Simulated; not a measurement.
All-electron atom: Rh II in [Ar] 3d10 4s1.75 4p6 4d8 5s0.25 (fractional occupations, a model configuration). Calculated with a radial shooting solver on a logarithmic mesh with Libxc functionals: scalar-relativistic Kohn-Sham, r2SCAN, spin-polarised, spherical densities, finite nucleus; open shells are filled with parallel spins first (spin-orbit coupling, left out, can overturn this in heavy ions); meta-GGA in the generalised Kohn-Sham scheme; Fermi nuclear charge, rms radius 4.4945 fm.

Unscreened Slater integrals over Kohn-Sham orbitals (eV). They are taken over the spin-up orbitals. Empty in this configuration: 5p.

F0(5s,5s): 8.4830
F0(5s,4d): 10.300
G2(5s,4d): 1.8908
F0(5s,4p): 10.736
G1(5s,4p): 0.67608
F0(5s,4s): 10.830
G0(5s,4s): 0.43892
F0(5s,5p): 7.2871
G1(5s,5p): 4.5553
F0(4d,4d): 16.596
F2(4d,4d): 8.1706
F4(4d,4d): 5.2998
F0(4d,4p): 18.986
F2(4d,4p): 9.1937
G1(4d,4p): 11.469
G3(4d,4p): 6.9762
F0(4d,4s): 19.593
G2(4d,4s): 8.3027
F0(4d,5p): 8.2243
F2(4d,5p): 2.2289
G1(4d,5p): 1.0142
G3(4d,5p): 0.79983
F0(4p,4p): 22.643
F2(4p,4p): 11.893
F0(4p,4s): 23.675
G1(4p,4s): 16.077
F0(4p,5p): 8.4452
F2(4p,5p): 1.5547
G0(4p,5p): 0.28943
G2(4p,5p): 0.36483
F0(4s,4s): 24.879
F0(4s,5p): 8.4967
G1(4s,5p): 0.40175
F0(5p,5p): 6.5281
F2(5p,5p): 3.4685

Derived for the open shells (J is the average intra-shell exchange parameter used in DFT+U). 4d: Racah B = F2/49 - 5 F4/441 = 0.1067 eV, C = 35 F4/441 = 0.4206 eV, C/B = 3.94, F4/F2 = 0.649, J = (F2 + F4)/14 = 0.9622 eV.

The run behind this took 0.2 s of wall time on one thread (processor not recorded).
